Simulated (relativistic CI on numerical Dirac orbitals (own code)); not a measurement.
These numbers are calculated, not measured: Dirac-Coulomb-Breit CI, KLI orbitals optimised for each configuration, model QED (radiative potential, 1s self-energy scaled to tabulated hydrogen-like ionisation energies up to Z = 110 and extrapolated), unscaled Slater integrals (own radial code, finite nucleus).

CI space (outside the closed core [Ne]): 3s²3p⁶3d⁸, 3s²3p⁵3d⁹, 3s²3p⁴3d¹⁰, 3s3p⁶3d⁹, 3p⁶3d¹⁰, 3s²3p⁶3d⁷4s, 3s3p⁵3d¹⁰, 3s²3p⁶3d⁷4p, 3s²3p⁶3d⁷4d, 3s²3p⁴3d⁹4s, 3s²3p⁵3d⁸4s, 3s²3p⁶3d⁷4f, 3s²3p⁶3d⁶4s², 3s²3p⁴3d⁹4p, 3s²3p⁵3d⁸4p, 3s²3p⁶3d⁶4s4p, 3s²3p⁴3d⁹4d, 3s²3p⁶3d⁶4s4d, 3s3p⁵3d⁹4s, 3s²3p⁶3d⁷5s, 3s²3p⁵3d⁸4d, 3s²3p⁶3d⁶4p², 3s²3p⁵3d⁷4s², 3s²3p⁵3d⁸4f, 3s²3p⁶3d⁷5p, 3s²3p⁶3d⁶4p4d, 3s3p⁵3d⁹4p, 3s3p⁶3d⁸4s, 3s²3p⁵3d⁷4s4p, 3s²3p⁶3d⁷5d, 3s²3p⁶3d⁷5f, 3s²3p⁶3d⁷5g, 3s3p⁵3d⁹4d, 3s²3p⁴3d⁸4s², 3s3p⁶3d⁸4p, 3p⁶3d⁹4s. Levels of other configurations are missing.

At this charge energies of transitions that change n are usually good to better than 1 %, and those within a shell (Δn = 0) to a few per cent.

Outline of the computed level scheme of Cn LXXXVII. Lowest level of each configuration: 3s²3p⁶3d⁸ ³F4 at 0.00 eV; 3s²3p⁵3d⁹ ³F°4 at 1118.51 eV; 3s²3p⁴3d¹⁰ ³P2 at 2292.19 eV; 3s²3p⁶3d⁷4s ⁵F5 at 4089.59 eV; 3s²3p⁶3d⁷4p ³F°4 at 4286.97 eV; 3s3p⁶3d⁹ ³D3 at 4366.90 eV.

Some strong electric-dipole decays among the lowest 45 levels: 3s²3p⁵3d⁹ ³D°1 → 3s²3p⁶3d⁸ ³F2 (2.0e+14 s⁻¹); 3s3p⁶3d⁹ ³D3 → 3s²3p⁵3d⁹ ³F°4 (1.7e+14 s⁻¹); 3s²3p⁵3d⁹ ³F°3 → 3s²3p⁶3d⁸ ¹G4 (1.6e+14 s⁻¹); 3s²3p⁵3d⁹ ³F°2 → 3s²3p⁶3d⁸ ³F2 (1.1e+14 s⁻¹); 3s3p⁶3d⁹ ¹D2 → 3s²3p⁵3d⁹ ¹D°2 (9.9e+13 s⁻¹); 3s²3p⁵3d⁹ ³P°2 → 3s²3p⁶3d⁸ ³P2 (8.8e+13 s⁻¹); 3s3p⁶3d⁹ ¹D2 → 3s²3p⁵3d⁹ ³D°3 (8.6e+13 s⁻¹); 3s²3p⁵3d⁹ ³P°2 → 3s²3p⁶3d⁸ ³F3 (7.4e+13 s⁻¹).

LS names give the leading component of a level, which can be under half, so a name can repeat, a term be missing and a line seem to break the LS rules.

Time and hardware: the run behind this took 8.5 s on one thread (processor not recorded).
